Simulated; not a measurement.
One start relaxed at several levels (unnamed code in def2-TZVP with def2 ECPs; correlated levels with the program's default frozen cores; the program runs unrestricted): InF, multiplicity 3.

```xyz
2

In    -0.5567    -0.4241    -0.7167
F      0.5567     0.4241     0.7167
```
Charge 0, spin multiplicity 3.

MP2 started from a stationary point reached with r2SCANh/def2-TZVP with def2 ECPs; CCSD(T) started from a stationary point reached with r2SCANh/def2-TZVP with def2 ECPs. Bonds are judged by distance (1.2 times the sum of covalent radii, 1.32 for bridging hydrogen, 1.5 where pieces are held stiffly; atoms across a flat four-ring of two O, N, S or halogen bridges, and doubly bridged s-block atoms, are not joined).

The multiplicity alone is fixed; the levels may sit in different spatial states.

```tsv
level	first stationary point	lowering from it (kcal/mol)	final structure	point group	F–In bonds (Å)	lowest mode (cm⁻¹)	rough cost (core-s, shared machine)
r2SCANh	minimum	0.0	same bonds	C∞v	1.955	551	30
CAM-B3LYP	minimum	0.0	same bonds	C∞v	1.960	548	20
MP2	minimum	0.0	same bonds	C∞v	1.945	590	50 (from a pre-relaxed start)
CCSD(T)	minimum	0.0	same bonds	C∞v	?	?	1000 (from a pre-relaxed start)
```

Question: Estimate the withheld CCSD(T) entries.

Answer: 
- CCSD(T), F–In bonds (Å): 1.951
- CCSD(T), lowest mode (cm⁻¹): 576

Spin–orbit coupling is left out, which matters for heavy atoms.
r2SCANh: At this level the state lies 83.6 kcal/mol above the end found at multiplicity 1.
r2SCANh, CAM-B3LYP: At the end point <S²> = 2.00.
CAM-B3LYP: At this level the state lies 89.9 kcal/mol above the end found at multiplicity 1.
MP2: At this level the state lies 88.9 kcal/mol above the end found at multiplicity 1.
MP2, CCSD(T): At the end point <S²> of the reference = 2.01.
CCSD(T): At this level the state lies 87.2 kcal/mol above the end found at multiplicity 1.
CCSD(T): Frozen orbitals beyond the core potentials: 5.
